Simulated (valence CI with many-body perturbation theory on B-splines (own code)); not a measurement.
**Ladder of approximations for Fr24+**

Computed by relativistic CI+MBPT: three valence electrons over a frozen Dirac-Fock core [Kr] 4d10 4f14, radial functions for each j: 11 s, 11 p, 9 d, 7 f, 5 g, 2 h, 1 i, with the one-electron correlation potential Σ1 (screened to all orders), the two-electron term Σ2, the three-electron term Σ3, Breit, model QED; selected single and double excitations, second order for the rest (own B-spline code, finite nucleus).

No measured spectrum was set against this ion. As an estimate, levels hold to about 250 cm⁻¹ or 0.2 % of their energy and the worst to 1 %, as in measured heavy ions of charge 2 to 7. The list stops below the first excitations out of the core.

Each rung adds one term. CI alone is the Dirac-Coulomb CI over the frozen core; QED comes last and gives the full result, which names the levels. Energies are above (5s^2 5p1/2) J=1/2 on the same rung, in cm⁻¹.

Levels are named by their leading jj configuration (3d3/2^4 stands for four electrons in 3d with j = 3/2), which in mixed levels can hold well under half, so a name can repeat and another be missing. Letters in brackets count levels of one name in rising energy.

```json
{"Level": "(5s^2 5p3/2) J=3/2", "CI alone": "381052"}
{"Level": "(5s 5p1/2^2) J=1/2", "CI alone": "451988"}
{"Level": "(5s 5p1/2 5p3/2) J=3/2 [a]", "CI alone": "772922"}
{"Level": "(5s 5p1/2 5p3/2) J=5/2", "CI alone": "812332"}
{"Level": "(5s 5p1/2 5p3/2) J=3/2 [b]", "CI alone": "866624"}
```

Problem. What do these energies become with core correlation, Breit and QED?

Solution. (5s^2 5p3/2) J=3/2 383849 (+2797); (5s 5p1/2^2) J=1/2 453753 (+1764); (5s 5p1/2 5p3/2) J=3/2 [a] 781830 (+8907); (5s 5p1/2 5p3/2) J=5/2 818332 (+6000); (5s 5p1/2 5p3/2) J=3/2 [b] 867096 (+472).

Problem. How does the ionisation energy move along the ladder, and which term matters most?

Solution. CI alone 705.58, + Σ1 708.45, + Σ2 708.72, + Σ3 708.69, + Breit 707.66, + QED 707.63 eV. The largest step is Σ1, 2.88 eV. NIST lists 720 ± 40 eV (theoretical).

Time and hardware: the run behind this took 1.7 min of wall time on one thread of Arm Neoverse V1. The host was shared with other jobs.
